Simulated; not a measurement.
Input:
A basis named .json is the Basis Set Exchange file of that set.

Input:
```yaml
crystal:
  periodic: [false, false, false]
  atoms:
    - {symbol: Sr, position_ang: [-0.00000000, -0.00000000, -0.38660307]}
    - {symbol: F, position_ang: [0.00000000, 0.00000000, 1.63232406]}
basis:
  gaussian:
    orbitals: def2-TZVPPD.json
total_charge: 1
magnetization: {spin_polarized: true, initial_magnetization: 2}
correlation: {method: ccsd_t, electrons: outside_noble_gas}
```

**Question.** Which total energy does the run end on?

**Answer.** -129.74191 Eh (CCSD(T)/def2-TZVPPD). The basis has 80 functions.

This state (charge 1, triplet) is run at the relaxed geometry of the species with charge 1 and multiplicity 1, and is a spin state other than that species' own.
